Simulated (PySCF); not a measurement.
Precursor series Zr OCH3-Br. Gas-phase values, no solvent. One relaxed conformer stands for each flexible species; it need not be the lowest.

Quantity: redistribution energy (mixed species minus the weighted end members), in kJ/mol.

A: 2 of 4 OCH3 replaced by Br: [Zr(OCH3)2(Br)2]
B: 1 of 4 OCH3 replaced by Br: [Zr(OCH3)3(Br)]
C: 3 of 4 OCH3 replaced by Br: [Zr(OCH3)(Br)3]

**Question.** Rank these by redistribution energy (mixed species minus the weighted end members) (lowest first), as B3LYP/LANL2DZ // r2SCAN-D4/def2-SVP (PySCF) gives it.

**Answer.** A (-44.6 kJ/mol), B (-34.53 kJ/mol), C (-32.29 kJ/mol)
